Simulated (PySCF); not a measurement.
PySCF input for B(H)2(OH)(NH3) (BH6NO), SMILES BO.N (of its parts, which are bonded in the computed structure), neutral, multiplicity 1, M06-2X/def2-TZVPD. The structure is a stationary point at PBE0-D3(BJ)/def2-TZVP.

```python
import numpy as np
from pyscf import gto, scf, dft, lo
from pyscf.data import radii
from pyscf.prop.polarizability import rks as pol

mol = gto.M(
    atom='''
    B    -0.49237338   -0.19520887    0.43927820
    H    -0.25979028   -1.05146994    1.27414833
    H    -1.65635777   -0.16458015    0.07449559
    O     0.11715608    1.07195197    0.72337857
    H    -0.45934425    1.79801190    0.49117996
    N     0.33366382   -0.78285273   -0.89999859
    H     0.18620498   -0.19259424   -1.71260398
    H     0.05204189   -1.73147314   -1.12554132
    H     1.32621707   -0.77749676   -0.68510803
    ''',
    basis='def2-TZVPD',
    charge=0,
    spin=0,
    max_memory=1600,
    verbose=4,
)
mf = dft.RKS(mol, xc='m06-2x').density_fit(auxbasis='def2-universal-jkfit')
mf.grids.level = 4
mf.conv_tol = 1e-10
mf.max_cycle = 100
mf.kernel()
mf.analyze()

dm = mf.make_rdm1()
dma, dmb = (dm[0], dm[1]) if dm.ndim == 3 else (dm / 2, dm / 2)
S, Zs, sl = mol.intor('int1e_ovlp'), mol.atom_charges(), mol.aoslice_by_atom()[:, 2:]
def atom_sum(d, blocks=sl):
    return np.array([d[p0:p1].sum() for p0, p1 in blocks])
pop = {'Mulliken': (atom_sum(np.diag(dma @ S)), atom_sum(np.diag(dmb @ S)))}
for name, c in (('lowdin', lo.orth_ao(mol, 'lowdin', pre_orth_ao=None)), ('meta_lowdin', lo.orth_ao(mol, 'meta_lowdin'))):
    c = S @ c
    pop[name] = (atom_sum(np.diag(c.T @ dma @ c)), atom_sum(np.diag(c.T @ dmb @ c)))
orbo = mf.mo_coeff[:, mf.mo_occ > 0]
c = S @ lo.vec_lowdin(lo.iao.iao(mol, orbo), S)
ref = lo.iao.reference_mol(mol).aoslice_by_atom()[:, 2:]
pop['IAO'] = (atom_sum(np.diag(c.T @ dma @ c), ref), atom_sum(np.diag(c.T @ dmb @ c), ref))
for name, (a, b) in pop.items():
    print(name, 'charges', (Zs - a - b).round(4), 'spin', (a - b).round(4))
PS, RS = (dma + dmb) @ S, (dma - dmb) @ S
mayer = np.array([[(PS[a:b, c:d] * PS[c:d, a:b].T + RS[a:b, c:d] * RS[c:d, a:b].T).sum() for c, d in sl] for a, b in sl])
c = S @ lo.orth_ao(mol, 'lowdin', pre_orth_ao=None)
wa, wb = c.T @ dma @ c, c.T @ dmb @ c
wiberg = np.array([[2 * (wa[a:b, e:f]**2 + wb[a:b, e:f]**2).sum() for e, f in sl] for a, b in sl])
for i in range(mol.natm):
    for j in range(i):
        if max(mayer[i, j], wiberg[i, j]) > 0.1:
            print(f'bond order {mol.atom_symbol(j)}{j + 1}-{mol.atom_symbol(i)}{i + 1}: Mayer {mayer[i, j]:.3f}, Wiberg (Lowdin) {wiberg[i, j]:.3f}')
# multipoles about the centre of nuclear charge
Zn = np.array([gto.charge(mol.atom_pure_symbol(i)) for i in range(mol.natm)])
O = Zn @ mol.atom_coords() / Zn.sum()
R = mol.atom_coords() - O
with mol.with_common_orig(O):
    r, rr = mol.intor('int1e_r'), mol.intor('int1e_rr').reshape(3, 3, mol.nao, mol.nao)
dip = (Zs @ R - np.einsum('xij,ij->x', r, dma + dmb)) * 2.541746473
q2 = np.einsum('a,ax,ay->xy', Zs, R, R) - np.einsum('xyij,ij->xy', rr, dma + dmb)
quad = (1.5 * q2 - 0.5 * np.trace(q2) * np.eye(3)) * 1.3450342
print('dipole / D', dip.round(4), 'traceless quadrupole (Buckingham) / D A', quad.round(4))
# charges fitted to the electrostatic potential on shells of 1.4 to 2.0 van der Waals radii
rv = radii.VDW[Zn]
leb = dft.LebedevGrid.MakeAngularGrid(50)[:, :3]
pts = np.vstack([p for s in (1.4, 1.6, 1.8, 2.0) for i in range(mol.natm) for p in [mol.atom_coord(i) + s * rv[i] * leb]
                 for p in [p[(np.linalg.norm(p[:, None] - mol.atom_coords(), axis=2) >= s * rv - 1e-6).all(1)]]])
A = 1 / np.linalg.norm(pts[:, None] - mol.atom_coords(), axis=2)
V = A @ Zs - np.hstack([np.einsum('gij,ij->g', mol.intor('int1e_grids', grids=p), dma + dmb) for p in np.array_split(pts, 40)])
n = mol.natm
esp = np.linalg.solve(np.block([[A.T @ A, np.ones((n, 1))], [np.ones((1, n)), np.zeros((1, 1))]]), np.r_[A.T @ V, mol.charge])[:n]
print('ESP charges', esp.round(4))
p = pol.Polarizability(mf)
p.max_cycle_cphf = 60
try:
    alpha = p.polarizability()
except RuntimeError as err:
    print('polarisability failed:', err)
```

Log of the run:

```
[...]
MO #74  energy= 0.86117771874958   occ= 0
MO #75  energy= 0.866377242606129  occ= 0
MO #76  energy= 0.905636268625337  occ= 0
MO #77  energy= 0.933101281946392  occ= 0
MO #78  energy= 0.939411441338593  occ= 0
MO #79  energy= 0.979328252396922  occ= 0
MO #80  energy= 1.02324856839741   occ= 0
MO #81  energy= 1.03803028142822   occ= 0
MO #82  energy= 1.09227792244087   occ= 0
MO #83  energy= 1.15561906945389   occ= 0
MO #84  energy= 1.21020874175539   occ= 0
MO #85  energy= 1.31722693687096   occ= 0
MO #86  energy= 1.32834308549999   occ= 0
MO #87  energy= 1.36805449959139   occ= 0
MO #88  energy= 1.39722765867658   occ= 0
MO #89  energy= 1.47405307833373   occ= 0
MO #90  energy= 1.48665191699718   occ= 0
MO #91  energy= 1.54308474942061   occ= 0
MO #92  energy= 1.59406755128703   occ= 0
MO #93  energy= 1.63338123149889   occ= 0
MO #94  energy= 1.66099262028384   occ= 0
MO #95  energy= 1.70550897845104   occ= 0
MO #96  energy= 1.78223359276272   occ= 0
MO #97  energy= 1.82365551450096   occ= 0
MO #98  energy= 1.85958199564413   occ= 0
MO #99  energy= 1.89254333150464   occ= 0
MO #100 energy= 1.93981377161859   occ= 0
MO #101 energy= 1.95272214987543   occ= 0
MO #102 energy= 1.96579727025651   occ= 0
MO #103 energy= 2.00126749339848   occ= 0
MO #104 energy= 2.0352233453651    occ= 0
MO #105 energy= 2.08777057005443   occ= 0
MO #106 energy= 2.11076385523171   occ= 0
MO #107 energy= 2.14761736497996   occ= 0
MO #108 energy= 2.17244676883152   occ= 0
MO #109 energy= 2.19476485386735   occ= 0
MO #110 energy= 2.20715825139007   occ= 0
MO #111 energy= 2.27556775703539   occ= 0
MO #112 energy= 2.29626270072757   occ= 0
MO #113 energy= 2.31775338140411   occ= 0
MO #114 energy= 2.38122216752001   occ= 0
MO #115 energy= 2.42717628097003   occ= 0
MO #116 energy= 2.45680251683601   occ= 0
MO #117 energy= 2.50372590017849   occ= 0
MO #118 energy= 2.5321055613952    occ= 0
MO #119 energy= 2.58265632575114   occ= 0
MO #120 energy= 2.61997321169247   occ= 0
MO #121 energy= 2.68325479981409   occ= 0
MO #122 energy= 2.71212480894903   occ= 0
MO #123 energy= 2.72888010644685   occ= 0
MO #124 energy= 2.76622900243345   occ= 0
MO #125 energy= 2.80445724393754   occ= 0
MO #126 energy= 2.83088099410628   occ= 0
MO #127 energy= 2.8837253471076    occ= 0
MO #128 energy= 2.95831505056917   occ= 0
MO #129 energy= 2.99944111639064   occ= 0
MO #130 energy= 3.08785927450835   occ= 0
MO #131 energy= 3.09113602007967   occ= 0
MO #132 energy= 3.18611758776319   occ= 0
MO #133 energy= 3.23987947649367   occ= 0
MO #134 energy= 3.26065020367333   occ= 0
MO #135 energy= 3.40778716291012   occ= 0
MO #136 energy= 3.46673567409189   occ= 0
MO #137 energy= 3.49391937040362   occ= 0
MO #138 energy= 3.52220354698753   occ= 0
MO #139 energy= 3.56851718731039   occ= 0
MO #140 energy= 3.85178317404891   occ= 0
MO #141 energy= 4.10988044902488   occ= 0
MO #142 energy= 4.37136446625693   occ= 0
MO #143 energy= 4.39146559427935   occ= 0
MO #144 energy= 4.47594193939108   occ= 0
MO #145 energy= 4.48737630997096   occ= 0
MO #146 energy= 4.78753439004696   occ= 0
MO #147 energy= 4.80894906202358   occ= 0
MO #148 energy= 4.97387215450521   occ= 0
MO #149 energy= 5.01271150094226   occ= 0
MO #150 energy= 5.07699275113309   occ= 0
MO #151 energy= 5.34081135504281   occ= 0
MO #152 energy= 5.3841948555291    occ= 0
MO #153 energy= 5.415013441891     occ= 0
MO #154 energy= 5.41709560337949   occ= 0
MO #155 energy= 5.56432219868814   occ= 0
MO #156 energy= 5.65373171546306   occ= 0
MO #157 energy= 5.67438443254535   occ= 0
MO #158 energy= 5.78589495755206   occ= 0
MO #159 energy= 5.80740967951422   occ= 0
MO #160 energy= 6.33589354602261   occ= 0
MO #161 energy= 6.57179424449625   occ= 0
MO #162 energy= 6.71461356338716   occ= 0
MO #163 energy= 6.81493542608598   occ= 0
MO #164 energy= 7.00698386797839   occ= 0
MO #165 energy= 7.21879276903354   occ= 0
MO #166 energy= 15.2359449079181   occ= 0
MO #167 energy= 32.1830465503611   occ= 0
MO #168 energy= 44.1028016217948   occ= 0
 ** Mulliken pop on meta-lowdin orthogonal AOs  **
 ** Mulliken pop  **
pop of  0 B 1s            1.99978
pop of  0 B 2s            0.80223
pop of  0 B 3s            0.00316
pop of  0 B 4s            0.00024
pop of  0 B 5s            0.00064
pop of  0 B 6s            0.00029
pop of  0 B 2px           0.80971
pop of  0 B 2py           0.68595
pop of  0 B 2pz           0.68479
pop of  0 B 3px           0.00425
pop of  0 B 3py           0.00493
pop of  0 B 3pz           0.00380
pop of  0 B 4px           0.00051
pop of  0 B 4py           0.00150
pop of  0 B 4pz           0.00024
pop of  0 B 3dxy          0.00306
pop of  0 B 3dyz          0.00423
pop of  0 B 3dz^2         0.00154
pop of  0 B 3dxz          0.00254
pop of  0 B 3dx2-y2       0.00205
pop of  0 B 4dxy          0.00030
pop of  0 B 4dyz          0.00030
pop of  0 B 4dz^2         0.00034
pop of  0 B 4dxz          0.00025
pop of  0 B 4dx2-y2       0.00031
pop of  0 B 5dxy          0.00036
pop of  0 B 5dyz          0.00070
pop of  0 B 5dz^2         0.00051
pop of  0 B 5dxz          0.00031
pop of  0 B 5dx2-y2       0.00072
pop of  0 B 4f-3          0.00014
pop of  0 B 4f-2          0.00009
pop of  0 B 4f-1          0.00025
pop of  0 B 4f+0          0.00013
pop of  0 B 4f+1          0.00011
pop of  0 B 4f+2          0.00043
pop of  0 B 4f+3          0.00027
pop of  1 H 1s            1.05011
pop of  1 H 2s            0.00169
pop of  1 H 3s            0.00077
pop of  1 H 2px           0.00048
pop of  1 H 2py           0.00051
pop of  1 H 2pz           0.00102
pop of  1 H 3px           0.00077
pop of  1 H 3py           0.00133
pop of  1 H 3pz           0.00033
pop of  2 H 1s            1.05851
pop of  2 H 2s            0.00161
pop of  2 H 3s            0.00069
pop of  2 H 2px           0.00096
pop of  2 H 2py           0.00048
pop of  2 H 2pz           0.00026
pop of  2 H 3px           0.00026
pop of  2 H 3py           0.00063
pop of  2 H 3pz           0.00065
pop of  3 O 1s            1.99998
pop of  3 O 2s            1.59043
pop of  3 O 3s            0.00388
pop of  3 O 4s            0.00095
pop of  3 O 5s            0.00022
pop of  3 O 6s            0.00007
pop of  3 O 2px           1.73394
pop of  3 O 2py           1.40866
pop of  3 O 2pz           1.85856
pop of  3 O 3px           0.00451
pop of  3 O 3py           0.00303
pop of  3 O 3pz           0.00657
pop of  3 O 4px           0.00087
pop of  3 O 4py           0.00019
pop of  3 O 4pz           0.00069
pop of  3 O 5px           0.00059
pop of  3 O 5py           0.00029
pop of  3 O 5pz           0.00051
pop of  3 O 3dxy          0.00282
pop of  3 O 3dyz          0.00092
pop of  3 O 3dz^2         0.00241
pop of  3 O 3dxz          0.00273
pop of  3 O 3dx2-y2       0.00102
pop of  3 O 4dxy          0.00020
pop of  3 O 4dyz          0.00035
pop of  3 O 4dz^2         0.00043
pop of  3 O 4dxz          0.00047
pop of  3 O 4dx2-y2       0.00014
pop of  3 O 5dxy          0.00032
pop of  3 O 5dyz          0.00050
pop of  3 O 5dz^2         0.00019
pop of  3 O 5dxz          0.00017
pop of  3 O 5dx2-y2       0.00011
pop of  3 O 4f-3          0.00010
pop of  3 O 4f-2          0.00006
pop of  3 O 4f-1          0.00015
pop of  3 O 4f+0          0.00019
pop of  3 O 4f+1          0.00011
pop of  3 O 4f+2          0.00005
pop of  3 O 4f+3          0.00038
pop of  4 H 1s            0.64850
pop of  4 H 2s            0.00654
pop of  4 H 3s            0.00517
pop of  4 H 2px           0.00225
pop of  4 H 2py           0.00097
pop of  4 H 2pz           0.00404
pop of  4 H 3px           0.00065
pop of  4 H 3py           0.00052
pop of  4 H 3pz           0.00077
pop of  5 N 1s            1.99996
pop of  5 N 2s            1.29534
pop of  5 N 3s            0.00103
pop of  5 N 4s            0.00234
pop of  5 N 5s            0.00046
pop of  5 N 6s            0.00009
pop of  5 N 2px           1.33594
pop of  5 N 2py           1.29264
pop of  5 N 2pz           1.39767
pop of  5 N 3px           0.00143
pop of  5 N 3py           0.00130
pop of  5 N 3pz           0.00108
pop of  5 N 4px           0.00053
pop of  5 N 4py           0.00062
pop of  5 N 4pz           0.00052
pop of  5 N 3dxy          0.00015
pop of  5 N 3dyz          0.00141
pop of  5 N 3dz^2         0.00151
pop of  5 N 3dxz          0.00028
pop of  5 N 3dx2-y2       0.00201
pop of  5 N 4dxy          0.00010
pop of  5 N 4dyz          0.00041
pop of  5 N 4dz^2         0.00020
pop of  5 N 4dxz          0.00024
pop of  5 N 4dx2-y2       0.00048
pop of  5 N 5dxy          0.00018
pop of  5 N 5dyz          0.00054
pop of  5 N 5dz^2         0.00030
pop of  5 N 5dxz          0.00035
pop of  5 N 5dx2-y2       0.00072
pop of  5 N 4f-3          0.00007
pop of  5 N 4f-2          0.00003
pop of  5 N 4f-1          0.00050
pop of  5 N 4f+0          0.00003
pop of  5 N 4f+1          0.00019
pop of  5 N 4f+2          0.00040
pop of  5 N 4f+3          0.00049
pop of  6 H 1s            0.73216
pop of  6 H 2s            0.00442
pop of  6 H 3s            0.00390
pop of  6 H 2px           0.00043
pop of  6 H 2py           0.00081
pop of  6 H 2pz           0.00083
pop of  6 H 3px           0.00054
pop of  6 H 3py           0.00075
pop of  6 H 3pz           0.00022
pop of  7 H 1s            0.72739
pop of  7 H 2s            0.00404
pop of  7 H 3s            0.00388
pop of  7 H 2px           0.00056
pop of  7 H 2py           0.00110
pop of  7 H 2pz           0.00040
pop of  7 H 3px           0.00055
pop of  7 H 3py           0.00024
pop of  7 H 3pz           0.00042
pop of  8 H 1s            0.72427
pop of  8 H 2s            0.00450
pop of  8 H 3s            0.00397
pop of  8 H 2px           0.00117
pop of  8 H 2py           0.00030
pop of  8 H 2pz           0.00072
pop of  8 H 3px           0.00016
pop of  8 H 3py           0.00096
pop of  8 H 3pz           0.00055
 [note: PySCF takes these on meta-Lowdin orbitals]
 ** Mulliken atomic charges  **
charge of    0B =     -0.02095
charge of    1H =     -0.05702
charge of    2H =     -0.06405
charge of    3O =     -0.62777
charge of    4H =      0.33059
charge of    5N =     -0.34155
charge of    6H =      0.25593
charge of    7H =      0.26142
charge of    8H =      0.26339
Dipole moment(X, Y, Z, Debye):  1.19171, -1.43340, -4.46689
Mulliken charges [ 0.2025 -0.0777 -0.0905 -0.7183  0.3218 -0.6815  0.3483  0.3439  0.3515] spin [0. 0. 0. 0. 0. 0. 0. 0. 0.]
lowdin charges [-0.5763  0.0517  0.0538 -0.0674  0.0557  0.1278  0.1185  0.1164  0.1198] spin [0. 0. 0. 0. 0. 0. 0. 0. 0.]
meta_lowdin charges [-0.021  -0.057  -0.0641 -0.6278  0.3306 -0.3415  0.2559  0.2614  0.2634] spin [0. 0. 0. 0. 0. 0. 0. 0. 0.]
IAO charges [ 0.0286 -0.0583 -0.0665 -0.6698  0.3536 -0.4733  0.2909  0.2961  0.2987] spin [0. 0. 0. 0. 0. 0. 0. 0. 0.]
bond order B1-H2: Mayer 1.002, Wiberg (Lowdin) 0.767
bond order B1-H3: Mayer 0.923, Wiberg (Lowdin) 0.762
bond order H2-H3: Mayer -0.006, Wiberg (Lowdin) 0.110
bond order B1-O4: Mayer 0.825, Wiberg (Lowdin) 1.888
bond order H2-O4: Mayer -0.009, Wiberg (Lowdin) 0.174
bond order H3-O4: Mayer 0.041, Wiberg (Lowdin) 0.167
bond order B1-H5: Mayer 0.030, Wiberg (Lowdin) 0.210
bond order O4-H5: Mayer 0.885, Wiberg (Lowdin) 1.173
bond order B1-N6: Mayer 0.734, Wiberg (Lowdin) 1.064
bond order H2-N6: Mayer 0.010, Wiberg (Lowdin) 0.142
bond order H3-N6: Mayer 0.023, Wiberg (Lowdin) 0.135
bond order O4-N6: Mayer 0.063, Wiberg (Lowdin) 0.268
bond order B1-H7: Mayer 0.020, Wiberg (Lowdin) 0.116
bond order N6-H7: Mayer 0.875, Wiberg (Lowdin) 0.947
bond order B1-H8: Mayer 0.007, Wiberg (Lowdin) 0.118
bond order N6-H8: Mayer 0.880, Wiberg (Lowdin) 0.947
bond order B1-H9: Mayer 0.017, Wiberg (Lowdin) 0.119
bond order N6-H9: Mayer 0.871, Wiberg (Lowdin) 0.939
dipole / D [ 1.1917 -1.4334 -4.4669] traceless quadrupole (Buckingham) / D A [[-2.7276 -5.3743 -1.8361]
 [-5.3743  3.2861  2.8638]
 [-1.8361  2.8638 -0.5586]]
ESP charges [ 0.617  -0.2265 -0.2537 -0.7677  0.3827 -0.9032  0.3738  0.3731  0.4045]
Isotropic polarizability 34.8892178813
Polarizability anisotropy 1.74849786696
 [note: PySCF takes this from the diagonal elements only; it leaves out xy = -0.84, xz = -1.13 and yz = 1.09 bohr^3, so it depends on the axes and is below the true, rotation-invariant anisotropy]
```

The calculation finished and met its thresholds.
